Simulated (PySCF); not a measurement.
Ga(H)2(F)(MeCN) (C2H5FGaN), SMILES CC#N.[F][GaH2] (of its parts, which are bonded in the computed structure), neutral, multiplicity 1. Atoms are numbered in the order given.

```xyz
10

Ga    -0.8824     0.0317    -0.8742
H     -0.8540    -1.3911    -1.5326
H     -2.1117     0.7284    -0.1944
F      0.2813     1.1747    -1.5909
C      2.0206    -0.6172     2.8556
C      1.0804    -0.4677     1.7490
N      0.3441    -0.3459     0.8739
H      2.0018     0.2890     3.4775
H      3.0338    -0.7650     2.4557
H      1.7372    -1.4865     3.4658
```
Charge 0, spin multiplicity 1.

Geometry optimised at ωB97X-D3(BJ)/def2-SVP. The structure was generated by enumeration; whether it is a known compound was not checked.

The numbers are results of ωB97X-D3(BJ)/def2-SVP (PySCF 2.14.0), not measurements.

Frequencies are harmonic and unscaled.

A small imaginary wavenumber (i) marks a very flat motion, where grid noise or a shallow saddle decides the sign.

```json
[
 {"mode": "1", "ν (cm⁻¹)": "13i", "IR (km/mol)": "0.1", "moving atoms (share of kinetic energy)": "H 95 %"},
 {"mode": "2", "ν (cm⁻¹)": "47", "IR (km/mol)": "4.9", "moving atoms (share of kinetic energy)": "F 42 %, N 22 %, C 22 %, H 11 %"},
 {"mode": "3", "ν (cm⁻¹)": "75", "IR (km/mol)": "1.9", "moving atoms (share of kinetic energy)": "N 53 %, C 22 %, H 21 %"},
 {"mode": "4", "ν (cm⁻¹)": "183", "IR (km/mol)": "2.3", "moving atoms (share of kinetic energy)": "N 37 %, F 30 %, C 22 %"},
 {"mode": "5", "ν (cm⁻¹)": "205", "IR (km/mol)": "37.2", "moving atoms (share of kinetic energy)": "Ga 42 %, C 33 %, N 17 %"},
 {"mode": "6", "ν (cm⁻¹)": "385", "IR (km/mol)": "1.8", "moving atoms (share of kinetic energy)": "C 52 %, H 37 %, N 11 %"},
 {"mode": "7", "ν (cm⁻¹)": "410", "IR (km/mol)": "1.6", "moving atoms (share of kinetic energy)": "C 51 %, N 30 %, H 19 %"},
 {"mode": "8", "ν (cm⁻¹)": "503", "IR (km/mol)": "27.0", "moving atoms (share of kinetic energy)": "H 74 %, N 19 %"},
 {"mode": "9", "ν (cm⁻¹)": "541", "IR (km/mol)": "80.1", "moving atoms (share of kinetic energy)": "H 89 %"},
 {"mode": "10", "ν (cm⁻¹)": "666", "IR (km/mol)": "104.3", "moving atoms (share of kinetic energy)": "F 75 %, Ga 23 %"},
 {"mode": "11", "ν (cm⁻¹)": "705", "IR (km/mol)": "285.4", "moving atoms (share of kinetic energy)": "H 95 %"},
 {"mode": "12", "ν (cm⁻¹)": "762", "IR (km/mol)": "121.2", "moving atoms (share of kinetic energy)": "H 96 %"},
 {"mode": "13", "ν (cm⁻¹)": "970", "IR (km/mol)": "6.4", "moving atoms (share of kinetic energy)": "C 53 %, N 28 %, H 18 %"},
 {"mode": "14", "ν (cm⁻¹)": "1049", "IR (km/mol)": "7.0", "moving atoms (share of kinetic energy)": "H 66 %, C 34 %"},
 {"mode": "15", "ν (cm⁻¹)": "1050", "IR (km/mol)": "7.1", "moving atoms (share of kinetic energy)": "H 65 %, C 34 %"},
 {"mode": "16", "ν (cm⁻¹)": "1397", "IR (km/mol)": "2.2", "moving atoms (share of kinetic energy)": "H 76 %, C 23 %"},
 {"mode": "17", "ν (cm⁻¹)": "1446", "IR (km/mol)": "15.1", "moving atoms (share of kinetic energy)": "H 97 %"},
 {"mode": "18", "ν (cm⁻¹)": "1447", "IR (km/mol)": "15.7", "moving atoms (share of kinetic energy)": "H 97 %"},
 {"mode": "19", "ν (cm⁻¹)": "1992", "IR (km/mol)": "322.6", "moving atoms (share of kinetic energy)": "H 98 %"},
 {"mode": "20", "ν (cm⁻¹)": "2011", "IR (km/mol)": "83.9", "moving atoms (share of kinetic energy)": "H 100 %"},
 {"mode": "21", "ν (cm⁻¹)": "2487", "IR (km/mol)": "79.3", "moving atoms (share of kinetic energy)": "C 60 %, N 40 %"},
 {"mode": "22", "ν (cm⁻¹)": "3093", "IR (km/mol)": "0.7", "moving atoms (share of kinetic energy)": "H 97 %"},
 {"mode": "23", "ν (cm⁻¹)": "3206", "IR (km/mol)": "3.2", "moving atoms (share of kinetic energy)": "H 90 %, C 10 %"},
 {"mode": "24", "ν (cm⁻¹)": "3206", "IR (km/mol)": "2.8", "moving atoms (share of kinetic energy)": "H 90 %, C 10 %"}
]
```
